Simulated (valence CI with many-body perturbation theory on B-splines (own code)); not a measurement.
## Bh35+: E2, M1 decay

Computed by relativistic CI+MBPT: four valence electrons over a frozen Dirac-Fock core [Xe] 4f14, radial functions for each j: 9 s, 9 p, 10 d, 8 f, 5 g, 3 h, 1 i, with the one-electron correlation potential Σ1 (screened to all orders), the two-electron term Σ2, the three-electron term Σ3, Breit, model QED; selected single and double excitations, second order for the rest (own B-spline code, finite nucleus).

No measured spectrum was set against this ion. As an estimate, large intervals hold to a few tenths of a per cent, small ones and those within an open d or f shell to about a per cent. The list stops below the first excitations out of the core. Only levels of the ground parity were solved; by the run's estimate the other parity begins above the list, which can be wrong where configurations are misplaced.

Lines 1 to 50 of 100 in falling wavelength, among levels below 949700 cm⁻¹, chosen from the decays that carry over 1 % of a level's rate. Wavelengths and rates use the calculated energies. Electric multipoles are in the length gauge, E1 and E2 with the static RPA response of the core. S is in atomic units (e²a₀⁴ for E2 and M2, e²a₀⁶ for E3), for M1 in squared Bohr magnetons. Weak lines are less certain than strong ones. Lines between different terms over intervals too small for the method are left out, as are lines whose strength nearly cancels. The highest levels of a list are the least certain.

Levels are named by their leading jj configuration (3d3/2^4 stands for four electrons in 3d with j = 3/2), which in mixed levels can hold well under half, so a name can repeat and another be missing. Letters in brackets count levels of one name in rising energy.

```tsv
λ vac (nm)	Upper	Lower	Type	A (s⁻¹)	S (a.u.)
1385	(5d3/2^3 5d5/2) J=3	(5d3/2^3 5d5/2) J=2	M1	3.68e+00	2.54e+00
1065	(5d3/2^2 5d5/2^2) J=6	(5d3/2^2 5d5/2^2) J=5	M1	5.48e+00	3.19e+00
746.2	(5d3/2^3 5d5/2) J=3	(5d3/2^3 5d5/2) J=4	M1	1.72e+01	1.85e+00
266.1	(5d3/2^3 5d5/2) J=2	(5d3/2^3 5d5/2) J=1	M1	6.21e+02	2.17e+00
243.9	(5d3/2^2 5d5/2^2) J=2 [d]	(5d3/2^2 5d5/2^2) J=2 [c]	M1	5.30e+02	1.42e+00
141.3	(5d3/2^2 5d5/2^2) J=2 [d]	(5d3/2^2 5d5/2^2) J=2 [b]	M1	3.02e+02	1.58e-01
94.79	(5d3/2^2 5d5/2^2) J=2 [d]	(5d3/2^2 5d5/2^2) J=3 [a]	M1	5.99e+02	9.45e-02
80.51	(5d3/2^2 5d5/2^2) J=0 [b]	(5d3/2^2 5d5/2^2) J=1	M1	8.45e+03	1.63e-01
61.56	(5d3/2 5d5/2^3) J=4 [a]	(5d3/2^2 5d5/2^2) J=4 [c]	M1	5.75e+03	4.48e-01
60.87	(5d3/2 5d5/2^3) J=3 [a]	(5d3/2^2 5d5/2^2) J=4 [c]	M1	8.38e+03	4.91e-01
60.17	(5d3/2 5d5/2^3) J=1 [b]	(5d3/2^2 5d5/2^2) J=0 [b]	M1	2.99e+04	7.24e-01
59.18	(5d3/2 5d5/2^3) J=2 [a]	(5d3/2^2 5d5/2^2) J=2 [d]	M1	6.74e+03	2.59e-01
57.36	(5d3/2 5d5/2^3) J=3 [b]	(5d3/2^2 5d5/2^2) J=2 [d]	M1	1.11e+04	5.42e-01
56.98	(5d3/2 5d5/2^3) J=3 [a]	(5d3/2^2 5d5/2^2) J=2 [c]	M1	7.13e+03	3.42e-01
51.38	(5d3/2^2 5d5/2^2) J=2 [a]	(5d3/2^3 5d5/2) J=3	M1	7.25e+03	1.82e-01
49.54	(5d3/2^2 5d5/2^2) J=2 [a]	(5d3/2^3 5d5/2) J=2	M1	6.57e+04	1.48e+00
48.99	(5d3/2 5d5/2^3) J=3 [b]	(5d3/2^2 5d5/2^2) J=4 [c]	M1	3.65e+03	1.11e-01
48.89	(5d3/2^2 5d5/2^2) J=4 [a]	(5d3/2^3 5d5/2) J=3	M1	2.59e+04	1.01e+00
48.72	(5d3/2 5d5/2^3) J=3 [a]	(5d3/2^2 5d5/2^2) J=2 [b]	M1	9.52e+03	2.86e-01
48.52	(5d3/2 5d5/2^3) J=1 [b]	(5d3/2^2 5d5/2^2) J=2 [d]	M1	7.22e+04	9.17e-01
48.32	(5d3/2^2 5d5/2^2) J=3 [a]	(5d3/2^3 5d5/2) J=3	M1	1.44e+05	4.22e+00
48.19	(5d3/2 5d5/2^3) J=3 [a]	(5d3/2^2 5d5/2^2) J=4 [b]	M1	2.11e+04	6.14e-01
48.09	(5d3/2 5d5/2^3) J=3 [c]	(5d3/2^2 5d5/2^2) J=2 [d]	M1	2.65e+04	7.65e-01
47.64	(5d3/2 5d5/2^3) J=4 [a]	(5d3/2^2 5d5/2^2) J=3 [b]	M1	6.44e+03	2.32e-01
47.62	(5d3/2 5d5/2^3) J=2 [a]	(5d3/2^2 5d5/2^2) J=2 [c]	M1	1.57e+04	3.15e-01
46.69	(5d3/2^2 5d5/2^2) J=3 [a]	(5d3/2^3 5d5/2) J=2	M1	1.02e+05	2.70e+00
46.44	(5d3/2 5d5/2^3) J=3 [b]	(5d3/2^2 5d5/2^2) J=2 [c]	M1	6.13e+03	1.59e-01
46.11	(5d3/2 5d5/2^3) J=2 [b]	(5d3/2^2 5d5/2^2) J=2 [d]	M1	1.23e+04	2.23e-01
46.08	(5d3/2 5d5/2^3) J=1 [a]	(5d3/2^2 5d5/2^2) J=2 [b]	M1	1.98e+04	2.16e-01
45.88	(5d3/2^2 5d5/2^2) J=4 [a]	(5d3/2^3 5d5/2) J=4	M1	2.23e+05	7.20e+00
45.79	(5d3/2^3 5d5/2) J=1	(5d3/2^4) J=0	M1	2.47e+05	2.64e+00
44.39	(5d3/2 5d5/2^3) J=5	(5d3/2^2 5d5/2^2) J=4 [b]	M1	1.05e+05	3.75e+00
44.10	(5d3/2 5d5/2^3) J=4 [a]	(5d3/2^2 5d5/2^2) J=5	M1	2.19e+04	6.27e-01
43.38	(5d3/2 5d5/2^3) J=1 [a]	(5d3/2^2 5d5/2^2) J=1	M1	1.32e+05	1.20e+00
43.15	(5d3/2^2 5d5/2^2) J=5	(5d3/2^3 5d5/2) J=4	M1	1.22e+05	4.00e+00
42.52	(5d3/2^2 5d5/2^2) J=3 [b]	(5d3/2^3 5d5/2) J=3	M1	3.54e+04	7.07e-01
42.48	(5d3/2^2 5d5/2^2) J=1	(5d3/2^3 5d5/2) J=2	M1	2.27e+05	1.93e+00
42.19	(5d3/2 5d5/2^3) J=5	(5d3/2^2 5d5/2^2) J=6	M1	5.33e+04	1.63e+00
42.07	(5d3/2 5d5/2^3) J=3 [c]	(5d3/2^2 5d5/2^2) J=4 [c]	M1	1.30e+05	2.50e+00
41.99	(5d3/2 5d5/2^3) J=4 [a]	(5d3/2^2 5d5/2^2) J=3 [a]	M1	1.17e+05	2.90e+00
41.77	(5d3/2^2 5d5/2^2) J=2 [a]	(5d3/2^3 5d5/2) J=1	M1	3.43e+05	4.63e+00
41.76	(5d3/2^2 5d5/2^2) J=4 [b]	(5d3/2^3 5d5/2) J=3	M1	4.90e+04	1.19e+00
41.71	(5d3/2 5d5/2^3) J=2 [a]	(5d3/2^2 5d5/2^2) J=2 [b]	M1	1.16e+05	1.56e+00
41.69	(5d3/2 5d5/2^3) J=6	(5d3/2^2 5d5/2^2) J=6	M1	1.07e+05	3.73e+00
41.67	(5d3/2 5d5/2^3) J=3 [a]	(5d3/2^2 5d5/2^2) J=3 [a]	M1	1.91e+05	3.58e+00
41.62	(5d3/2^2 5d5/2^2) J=0 [a]	(5d3/2^3 5d5/2) J=1	M1	5.60e+05	1.50e+00
41.57	(5d3/2 5d5/2^3) J=4 [b]	(5d3/2^2 5d5/2^2) J=4 [c]	M1	8.08e+04	1.94e+00
41.57	(5d3/2 5d5/2^3) J=4 [a]	(5d3/2^2 5d5/2^2) J=4 [a]	M1	3.51e+05	8.42e+00
41.47	(5d3/2^2 5d5/2^2) J=6	(5d3/2^3 5d5/2) J=4	E2	1.88e+02	2.67e-02
41.38	(5d3/2^2 5d5/2^2) J=2 [b]	(5d3/2^3 5d5/2) J=3	M1	1.53e+03	2.01e-02
```

The calculation behind this took 2 min of wall time on one thread of Arm Neoverse V2. The host was shared, so the time is rough.
